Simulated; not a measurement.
## Nudged elastic band run: ClGaH4O2

Input file:

```yaml
crystal:
  periodic: [false, false, false]
  atoms:
    - { symbol: Ga, position_ang: [-0.03054, -0.432825, -0.071944] }
    - { symbol: H, position_ang: [0.037106, -0.859877, 1.432477] }
    - { symbol: O, position_ang: [1.387602, -0.344296, -1.147395] }
    - { symbol: H, position_ang: [2.227952, -0.474127, -0.698809] }
    - { symbol: O, position_ang: [-1.545388, -0.277962, -0.997543] }
    - { symbol: H, position_ang: [-2.34076, -0.36626, -0.464731] }
    - { symbol: Cl, position_ang: [0.079705, 2.370651, 0.937165] }
    - { symbol: H, position_ang: [0.134923, 1.978795, 2.163379] }
basis:
  gaussian: { orbitals: def2-SVP }
hamiltonian:
  xc: pbe0
neb:
  order_check: false
  images: 7
  f_tol: 0.03
  max_iterations: 60
  final_atoms:
    - { symbol: Ga, position_ang: [-0.01892014, 0.68826602, -0.36397122] }
    - { symbol: H, position_ang: [0.03848108, -0.22948398, 2.24421264] }
    - { symbol: O, position_ang: [1.52431982, -0.09939001, -0.74683811] }
    - { symbol: H, position_ang: [1.45202497, -1.00586773, -1.0626584] }
    - { symbol: O, position_ang: [-1.61938503, -0.04916474, -0.57037875] }
    - { symbol: H, position_ang: [-1.61247155, -0.95575697, -0.8950471] }
    - { symbol: Cl, position_ang: [0.05303472, 2.71862195, 0.26508823] }
    - { symbol: H, position_ang: [0.13351614, 0.52687446, 2.28219171] }
  initial_path:
    images:
      - { positions_ang: [[-0.03054, -0.432825, -0.071944], [0.037106, -0.859877, 1.432477], [1.387602, -0.344296, -1.147395], [2.227952, -0.474127, -0.698809], [-1.545388, -0.277962, -0.997543], [-2.34076, -0.36626, -0.464731], [0.079705, 2.370651, 0.937165], [0.134923, 1.978795, 2.163379]] }
      - { positions_ang: [[-0.02318514, -0.32458322, -0.05401807], [0.03085208, -0.64535886, 1.55428607], [1.42639755, -0.25820798, -1.08701759], [2.13121264, -0.59356484, -0.7900583], [-1.54837644, -0.20796076, -0.96929522], [-2.27210587, -0.4858303, -0.51689929], [0.08971556, 2.37972712, 0.90344565], [0.11608962, 1.72987784, 2.11215574]] }
      - { positions_ang: [[-0.01583029, -0.21634143, -0.03609213], [0.02459817, -0.43084072, 1.67609515], [1.4651931, -0.17211995, -1.02664019], [2.03447327, -0.71300269, -0.8813076], [-1.55136488, -0.13795953, -0.94104743], [-2.20345175, -0.60540059, -0.56906758], [0.09972612, 2.38880324, 0.86972631], [0.09725625, 1.48096068, 2.06093248]] }
      - { positions_ang: [[-0.00847543, -0.10809965, -0.0181662], [0.01834425, -0.21632259, 1.79790422], [1.50398865, -0.08603193, -0.96626278], [1.93773391, -0.83244053, -0.9725569], [-1.55435332, -0.06795829, -0.91279965], [-2.13479762, -0.72497089, -0.62123587], [0.10973669, 2.39787936, 0.83600696], [0.07842287, 1.23204351, 2.00970923]] }
      - { positions_ang: [[-0.00112057, 0.00014213, -0.00024027], [0.01209034, -0.00180445, 1.91971329], [1.5427842, 5.61e-05, -0.90588538], [1.84099454, -0.95187837, -1.0638062], [-1.55734176, 0.00204294, -0.88455187], [-2.06614349, -0.84454118, -0.67340416], [0.11974725, 2.40695548, 0.80228762], [0.0595895, 0.98312635, 1.95848597]] }
      - { positions_ang: [[-0.00557046, 0.1721731, -0.09117301], [0.01868802, -0.05872433, 2.00083813], [1.5381681, -0.02480543, -0.86612356], [1.74375215, -0.96537571, -1.06351925], [-1.57285258, -0.01075898, -0.80600859], [-1.95272551, -0.87234513, -0.7288149], [0.10306912, 2.4848721, 0.66798777], [0.07807116, 0.86906338, 2.0394124]] }
      - { positions_ang: [[-0.01002036, 0.34420408, -0.18210574], [0.02528571, -0.11564421, 2.08196297], [1.53355201, -0.04966696, -0.82636174], [1.64650975, -0.97887305, -1.0632323], [-1.5883634, -0.0235609, -0.72746531], [-1.83930752, -0.90014908, -0.78422563], [0.08639098, 2.56278871, 0.53368792], [0.09655282, 0.75500041, 2.12033884]] }
      - { positions_ang: [[-0.01447025, 0.51623505, -0.27303848], [0.0318834, -0.17256409, 2.1630878], [1.52893591, -0.07452848, -0.78659993], [1.54926736, -0.99237039, -1.06294535], [-1.60387421, -0.03636282, -0.64892203], [-1.72588954, -0.92795303, -0.83963637], [0.06971285, 2.64070533, 0.39938807], [0.11503448, 0.64093743, 2.20126527]] }
      - { positions_ang: [[-0.01892014, 0.68826602, -0.36397122], [0.03848108, -0.22948398, 2.24421264], [1.52431982, -0.09939001, -0.74683811], [1.45202497, -1.00586773, -1.0626584], [-1.61938503, -0.04916474, -0.57037875], [-1.61247155, -0.95575697, -0.8950471], [0.05303472, 2.71862195, 0.26508823], [0.13351614, 0.52687446, 2.28219171]] }
```

Run as:

```bash
$ dft run input.yaml --threads 2 --pin off --max-ram 3072MiB --backend cpu --events-out ev --progress --plain --runs-dir out
```

Output, in part (warnings, iteration lines):

```
NEB end point (image 0): max|allowed force component| = 1.441e-2 eV/Å (the criterion of neb.relax_end_points is 1.000e-2)
NEB end point (image 8): max|allowed force component| = 2.681e-2 eV/Å (the criterion of neb.relax_end_points is 1.000e-2)
NEB iter   1: max|band force component| = 1.153e1 eV/Å  barrier→ = 2.0138 eV  barrier← = 2.7735 eV  Δτ_max = 0.2000 Å  (232 SCF iters)
NEB iter   2: max|band force component| = 1.207e0 eV/Å  barrier→ = 0.6363 eV  barrier← = 1.3960 eV  Δτ_max = 0.2000 Å  (204 SCF iters)
NEB iter   3: max|band force component| = 9.547e-1 eV/Å  barrier→ = 0.5539 eV  barrier← = 1.3136 eV  Δτ_max = 0.1518 Å  (200 SCF iters)
NEB iter   4: max|band force component| = 8.695e-1 eV/Å  barrier→ = 0.4557 eV  barrier← = 1.2154 eV  CI = image 4  Δτ_max = 0.1370 Å  (193 SCF iters)
NEB iter   5: max|band force component| = 6.355e-1 eV/Å  barrier→ = 0.6168 eV  barrier← = 1.3765 eV  CI = image 4  Δτ_max = 0.1941 Å  (193 SCF iters)
NEB iter   6: max|band force component| = 3.826e-1 eV/Å  barrier→ = 0.5752 eV  barrier← = 1.3349 eV  CI = image 4  Δτ_max = 0.1975 Å  (197 SCF iters)
NEB iter   7: max|band force component| = 6.898e-1 eV/Å  barrier→ = 0.5513 eV  barrier← = 1.3110 eV  CI = image 4  Δτ_max = 0.0998 Å  (201 SCF iters)
NEB iter   8: max|band force component| = 6.538e-1 eV/Å  barrier→ = 0.5437 eV  barrier← = 1.3034 eV  CI = image 4  Δτ_max = 0.1001 Å  (181 SCF iters)
NEB iter   9: max|band force component| = 3.510e-1 eV/Å  barrier→ = 0.5347 eV  barrier← = 1.2944 eV  CI = image 4  Δτ_max = 0.0999 Å  (185 SCF iters)
NEB iter  10: max|band force component| = 3.470e-1 eV/Å  barrier→ = 0.5238 eV  barrier← = 1.2835 eV  CI = image 4  Δτ_max = 0.0501 Å  (193 SCF iters)
NEB iter  11: max|band force component| = 2.407e-1 eV/Å  barrier→ = 0.5177 eV  barrier← = 1.2774 eV  CI = image 4  Δτ_max = 0.0504 Å  (174 SCF iters)
NEB iter  12: max|band force component| = 1.609e-1 eV/Å  barrier→ = 0.5113 eV  barrier← = 1.2710 eV  CI = image 4  Δτ_max = 0.0503 Å  (182 SCF iters)
NEB iter  13: max|band force component| = 1.706e-1 eV/Å  barrier→ = 0.5046 eV  barrier← = 1.2643 eV  CI = image 4  Δτ_max = 0.0250 Å  (178 SCF iters)
NEB iter  14: max|band force component| = 1.379e-1 eV/Å  barrier→ = 0.5011 eV  barrier← = 1.2608 eV  CI = image 4  Δτ_max = 0.0251 Å  (176 SCF iters)
NEB iter  15: max|band force component| = 1.448e-1 eV/Å  barrier→ = 0.4976 eV  barrier← = 1.2573 eV  CI = image 4  Δτ_max = 0.0504 Å  (183 SCF iters)
NEB iter  16: max|band force component| = 1.605e-1 eV/Å  barrier→ = 0.4906 eV  barrier← = 1.2503 eV  CI = image 4  Δτ_max = 0.0502 Å  (186 SCF iters)
NEB iter  17: max|band force component| = 1.735e-1 eV/Å  barrier→ = 0.4838 eV  barrier← = 1.2435 eV  CI = image 4  Δτ_max = 0.1003 Å  (182 SCF iters)
NEB iter  18: max|band force component| = 1.959e-1 eV/Å  barrier→ = 0.4719 eV  barrier← = 1.2316 eV  CI = image 4  Δτ_max = 0.0996 Å  (198 SCF iters)
NEB iter  19: max|band force component| = 2.251e-1 eV/Å  barrier→ = 0.4638 eV  barrier← = 1.2235 eV  CI = image 4  Δτ_max = 0.0996 Å  (199 SCF iters)
NEB iter  20: max|band force component| = 2.300e-1 eV/Å  barrier→ = 0.4608 eV  barrier← = 1.2205 eV  CI = image 4  Δτ_max = 0.0994 Å  (197 SCF iters)
NEB iter  21: max|band force component| = 1.997e-1 eV/Å  barrier→ = 0.4581 eV  barrier← = 1.2178 eV  CI = image 4  Δτ_max = 0.0504 Å  (197 SCF iters)
NEB iter  22: max|band force component| = 2.051e-1 eV/Å  barrier→ = 0.4540 eV  barrier← = 1.2137 eV  CI = image 4  Δτ_max = 0.0250 Å  (189 SCF iters)
NEB iter  23: max|band force component| = 1.773e-1 eV/Å  barrier→ = 0.4521 eV  barrier← = 1.2118 eV  CI = image 4  Δτ_max = 0.0251 Å  (191 SCF iters)
NEB iter  24: max|band force component| = 1.380e-1 eV/Å  barrier→ = 0.4509 eV  barrier← = 1.2106 eV  CI = image 4  Δτ_max = 0.0501 Å  (184 SCF iters)
NEB iter  25: max|band force component| = 9.426e-2 eV/Å  barrier→ = 0.4503 eV  barrier← = 1.2100 eV  CI = image 4  Δτ_max = 0.0999 Å  (190 SCF iters)
NEB iter  26: max|band force component| = 7.534e-2 eV/Å  barrier→ = 0.4501 eV  barrier← = 1.2098 eV  CI = image 4  Δτ_max = 0.1005 Å  (188 SCF iters)
NEB iter  27: max|band force component| = 1.315e-1 eV/Å  barrier→ = 0.4501 eV  barrier← = 1.2097 eV  CI = image 4  Δτ_max = 0.0499 Å  (188 SCF iters)
NEB iter  28: max|band force component| = 8.334e-2 eV/Å  barrier→ = 0.4500 eV  barrier← = 1.2097 eV  CI = image 4  Δτ_max = 0.0502 Å  (181 SCF iters)
NEB iter  29: max|band force component| = 8.917e-2 eV/Å  barrier→ = 0.4500 eV  barrier← = 1.2097 eV  CI = image 4  Δτ_max = 0.0500 Å  (186 SCF iters)
NEB iter  30: max|band force component| = 8.461e-2 eV/Å  barrier→ = 0.4500 eV  barrier← = 1.2097 eV  CI = image 4  Δτ_max = 0.0499 Å  (174 SCF iters)
NEB iter  31: max|band force component| = 9.413e-2 eV/Å  barrier→ = 0.4500 eV  barrier← = 1.2097 eV  CI = image 4  Δτ_max = 0.0502 Å  (166 SCF iters)
NEB iter  32: max|band force component| = 1.123e-1 eV/Å  barrier→ = 0.4500 eV  barrier← = 1.2097 eV  CI = image 4  Δτ_max = 0.1003 Å  (170 SCF iters)
NEB iter  33: max|band force component| = 9.246e-2 eV/Å  barrier→ = 0.4500 eV  barrier← = 1.2097 eV  CI = image 4  Δτ_max = 0.2000 Å  (165 SCF iters)
NEB iter  34: max|band force component| = 1.456e-1 eV/Å  barrier→ = 0.4500 eV  barrier← = 1.2097 eV  CI = image 4  Δτ_max = 0.0989 Å  (165 SCF iters)
NEB iter  35: max|band force component| = 8.869e-2 eV/Å  barrier→ = 0.4500 eV  barrier← = 1.2097 eV  CI = image 4  Δτ_max = 0.1000 Å  (164 SCF iters)
NEB iter  36: max|band force component| = 1.052e-1 eV/Å  barrier→ = 0.4500 eV  barrier← = 1.2097 eV  CI = image 4  Δτ_max = 0.0501 Å  (165 SCF iters)
NEB iter  37: max|band force component| = 7.726e-2 eV/Å  barrier→ = 0.4500 eV  barrier← = 1.2097 eV  CI = image 4  Δτ_max = 0.0496 Å  (162 SCF iters)
NEB iter  38: max|band force component| = 7.845e-2 eV/Å  barrier→ = 0.4500 eV  barrier← = 1.2097 eV  CI = image 4  Δτ_max = 0.0250 Å  (157 SCF iters)
NEB iter  39: max|band force component| = 5.658e-2 eV/Å  barrier→ = 0.4500 eV  barrier← = 1.2097 eV  CI = image 4  Δτ_max = 0.0495 Å  (150 SCF iters)
NEB iter  40: max|band force component| = 5.753e-2 eV/Å  barrier→ = 0.4500 eV  barrier← = 1.2097 eV  CI = image 4  Δτ_max = 0.0985 Å  (154 SCF iters)
NEB iter  41: max|band force component| = 7.767e-2 eV/Å  barrier→ = 0.4500 eV  barrier← = 1.2097 eV  CI = image 4  Δτ_max = 0.1925 Å  (152 SCF iters)
NEB iter  42: max|band force component| = 1.222e-1 eV/Å  barrier→ = 0.4500 eV  barrier← = 1.2097 eV  CI = image 4  Δτ_max = 0.1919 Å  (157 SCF iters)
NEB iter  43: max|band force component| = 1.852e-1 eV/Å  barrier→ = 0.4500 eV  barrier← = 1.2097 eV  CI = image 4  Δτ_max = 0.1908 Å  (158 SCF iters)
NEB iter  44: max|band force component| = 3.026e-1 eV/Å  barrier→ = 0.4500 eV  barrier← = 1.2097 eV  CI = image 4  Δτ_max = 0.0999 Å  (157 SCF iters)
NEB iter  45: max|band force component| = 3.366e-1 eV/Å  barrier→ = 0.4500 eV  barrier← = 1.2097 eV  CI = image 4  Δτ_max = 0.0999 Å  (151 SCF iters)
NEB iter  46: max|band force component| = 2.951e-1 eV/Å  barrier→ = 0.4500 eV  barrier← = 1.2097 eV  CI = image 4  Δτ_max = 0.1003 Å  (153 SCF iters)
NEB iter  47: max|band force component| = 2.082e-1 eV/Å  barrier→ = 0.4500 eV  barrier← = 1.2097 eV  CI = image 4  Δτ_max = 0.1005 Å  (146 SCF iters)
NEB iter  48: max|band force component| = 4.554e-1 eV/Å  barrier→ = 0.4500 eV  barrier← = 1.2097 eV  CI = image 4  Δτ_max = 0.0502 Å  (151 SCF iters)
NEB iter  49: max|band force component| = 1.539e-1 eV/Å  barrier→ = 0.4500 eV  barrier← = 1.2097 eV  CI = image 4  Δτ_max = 0.1009 Å  (147 SCF iters)
NEB iter  50: max|band force component| = 3.458e-1 eV/Å  barrier→ = 0.4500 eV  barrier← = 1.2097 eV  CI = image 4  Δτ_max = 0.0502 Å  (148 SCF iters)
NEB iter  51: max|band force component| = 3.888e-1 eV/Å  barrier→ = 0.4500 eV  barrier← = 1.2097 eV  CI = image 4  Δτ_max = 0.0501 Å  (144 SCF iters)
NEB iter  52: max|band force component| = 4.767e-1 eV/Å  barrier→ = 0.4500 eV  barrier← = 1.2097 eV  CI = image 4  Δτ_max = 0.0501 Å  (142 SCF iters)
NEB iter  53: max|band force component| = 6.085e-1 eV/Å  barrier→ = 0.4500 eV  barrier← = 1.2097 eV  CI = image 4  Δτ_max = 0.1004 Å  (144 SCF iters)
NEB iter  54: max|band force component| = 9.379e-1 eV/Å  barrier→ = 0.4500 eV  barrier← = 1.2097 eV  CI = image 4  Δτ_max = 0.0499 Å  (148 SCF iters)
NEB iter  55: max|band force component| = 7.990e-1 eV/Å  barrier→ = 0.4500 eV  barrier← = 1.2097 eV  CI = image 4  Δτ_max = 0.0499 Å  (142 SCF iters)
NEB iter  56: max|band force component| = 7.920e-1 eV/Å  barrier→ = 0.4500 eV  barrier← = 1.2097 eV  CI = image 4  Δτ_max = 0.0996 Å  (143 SCF iters)
NEB iter  57: max|band force component| = 1.128e0 eV/Å  barrier→ = 0.4500 eV  barrier← = 1.2097 eV  CI = image 4  Δτ_max = 0.0498 Å  (145 SCF iters)
NEB iter  58: max|band force component| = 7.664e-1 eV/Å  barrier→ = 0.4500 eV  barrier← = 1.2097 eV  CI = image 4  Δτ_max = 0.0972 Å  (137 SCF iters)
NEB iter  59: max|band force component| = 8.178e-1 eV/Å  barrier→ = 0.4500 eV  barrier← = 1.2097 eV  CI = image 4  Δτ_max = 0.0490 Å  (136 SCF iters)
NEB iter  60: max|band force component| = 4.852e-1 eV/Å  barrier→ = 0.4500 eV  barrier← = 1.2097 eV  CI = image 4  Δτ_max = 0.0981 Å  (133 SCF iters)
Error: NEB band did not converge after 60 iterations: max|band force component| = 4.85e-1 eV/Å (threshold 3.0e-2); raise `neb.max_iterations` in a new run, which can start from the last band evaluated (`neb.initial_path`, with `crystal.atoms` and `neb.final_atoms` set to its first and last images), …
```

The run ended unconverged. The band didn't meet its force threshold, so its energies are provisional: the largest band force was still 0.49 eV/Å, and over the last iterations the top stayed at 0.45 eV. Neighbouring images lie up to 1.8 Å apart, so the band is torn or far too coarse. Inner images lie below an end point, which means an intermediate or an end that isn't the lowest structure nearby. The orbitals stay closed-shell, which can raise the energy where a bond breaks towards radicals; this wasn't checked here.

Final band (atoms are numbered from 1 in the order of the input):

| image | path coordinate (Å) | energy (kJ/mol) | Ga1–H2 (Å) | Cl7–H8 (Å) | Ga1–Cl7 (Å) |
| --- | --- | --- | --- | --- | --- |
| 0 | 0.00 | 0.0 | 1.57 | 1.29 | 2.98 |
| 1 | 1.81 | -9.6 | 1.56 | 1.29 | 2.90 |
| 2 | 3.62 | -132.4 | 1.55 | 2.11 | 2.24 |
| 3 | 5.35 | -10.7 | 1.55 | 1.29 | 2.91 |
| 4 | 7.07 | 43.4 | 1.70 | 1.54 | 2.48 |
| 5 | 8.38 | -82.3 | 2.48 | 2.72 | 2.14 |
| 6 | 9.69 | -83.8 | 2.85 | 3.98 | 2.13 |
| 7 | 11.00 | -73.6 | 2.86 | 4.17 | 2.12 |
| 8 | 12.31 | -73.3 | 2.77 | 2.98 | 2.13 |

Time of the run: 19 min on 2 threads of Arm Neoverse V1, on a shared host, peak memory 0.23 GiB.
